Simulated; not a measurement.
The numbers below are computed, except where a source is named.
The molybdenum ion Mo18+, 24 electrons, occupied as [Ne] 3s1.75 3p6 3d6 4p0.25 (fractional occupations, a model configuration).

Code: a radial shooting solver on a logarithmic mesh with Libxc functionals. Model: non-relativistic Kohn-Sham, BP86, spin-polarised, spherical densities, point nucleus; open shells are filled with parallel spins first (spin-orbit coupling, left out, can overturn this in heavy ions); relativity is left out, which matters for an element this heavy.

Energy parts (eV):
part                       energy
total                 -103765.097
kinetic                103735.538
electron-nucleus      -233054.358
Hartree                 28364.211
exchange-correlation    -2810.488

Orbitals (lengths in bohr, moments of r in powers of bohr; r(max) is where P^2 peaks):
| orbital | occ. | eigenvalue (eV) | r(max) |
|---|---|---|---|
| 1s up | 1 | -19915.50 | 0.02401 |
| 1s down | 1 | -19915.01 | 0.02401 |
| 2s up | 1 | -3264.834 | 0.1340 |
| 2s down | 1 | -3256.158 | 0.1339 |
| 2p up | 3 | -3054.848 | 0.1055 |
| 2p down | 3 | -3048.405 | 0.1054 |
| 3s up | 1 | -968.3655 | 0.3831 |
| 3s down | 0.75 | -957.8227 | 0.3839 |
| 3p up | 3 | -889.2039 | 0.3683 |
| 3p down | 3 | -878.2818 | 0.3692 |
| 3d up | 5 | -750.2148 | 0.3033 |
| 3d down | 1 | -737.6176 | 0.3046 |
| 4s up | 0 | -438.7069 | 0.8437 |
| 4s down | 0 | -434.3315 | 0.8477 |
| 4p up | 0.25 | -408.5513 | 0.8545 |
| 4p down | 0 | -404.2102 | 0.8594 |
| 4d up | 0 | -358.4041 | 0.8589 |
| 4d down | 0 | -354.0271 | 0.8659 |

The highest occupied level is 4p up at -408.55 eV. The configuration is held as typed, so some empty levels lie below it. The electron density at the nucleus is 5.157e+04 e/bohr^3. Virial ratio -V/T = 2.00028. Spin moment in Bohr magnetons: 4.5. The spin density at the nucleus is 113.1 e/bohr^3 (1s 0.0, 2s -8.2, 3s 121.3).

The run behind this needed 0.18 s (wall time) on one thread (processor not recorded).
